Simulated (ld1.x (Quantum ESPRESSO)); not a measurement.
**Building the RRKJ potential for chromium (Cr) (PBE, scalar-relativistic).**

```json
{
  "Element": "Cr",
  "Generator": "ld1.x (Quantum ESPRESSO) 7.5",
  "Type": "norm-conserving RRKJ (Kleinman–Bylander form)",
  "Functional": "PBE",
  "Relativity": "scalar-relativistic",
  "Frozen core": "[Ne]",
  "Valence charge": "14",
  "Reference configuration": "3s2 3p6 3d5 4s1 4p0",
  "Partial waves": "3s (bound): rc 1.35 bohr; 3p (bound): rc 0.90 bohr; 3d (bound): rc 1.55 bohr",
  "Local potential": "all-electron potential smoothed inside 0.90 bohr (lloc = -2)",
  "Core correction": "a·sin(br)/r model core inside 0.85 bohr"
}
```

Occupied shells without a wave of their own: 4s. They enter only through the test configuration that unscreens the potential, and ld1.x also counts them in the model core charge.

All-electron outer shells of the reference configuration (PBE, scalar-relativistic, ld1.x):

```tsv
shell	level (eV)	outermost node (bohr)	outermost maximum (bohr)
2s	-667.15	0.09	0.24
2p	-560.70	–	0.20
3s	-73.99	0.36	0.78
3p	-45.44	0.33	0.80
4s	-4.01	1.12	2.74
3d	-2.91	–	0.84
4p	-0.99	1.25	3.94
```

Calculated quality:

```
Cutoffs needed           : 160 Ry and 260 Ry (the cutoffs (Ry, on a coarse ladder) from which the occupation-weighted sum of valence levels, in a spherical-Bessel basis at the reference potential, stays within 10 and 1 mRy of its value at 400 Ry)
Ghost test               : no extra level below or beside the all-electron valence levels (s, p, d, f tested) (spherical-Bessel basis up to 400 Ry, 20 bohr box)
Largest excitation error : -874 meV (all-electron minus pseudo) for 3s2 3p6 3d3 4s0 4p0, out of 7 test configurations
```

ld1.x takes every shell without a wave as core, so the model core holds the 4s electrons as well and exchange and correlation see them twice. This cancels in the reference configuration, but the file is broken for other ones, and its errors say nothing about a proper core correction.

Generation and tests took about 1.9 s on one core of a shared server CPU.
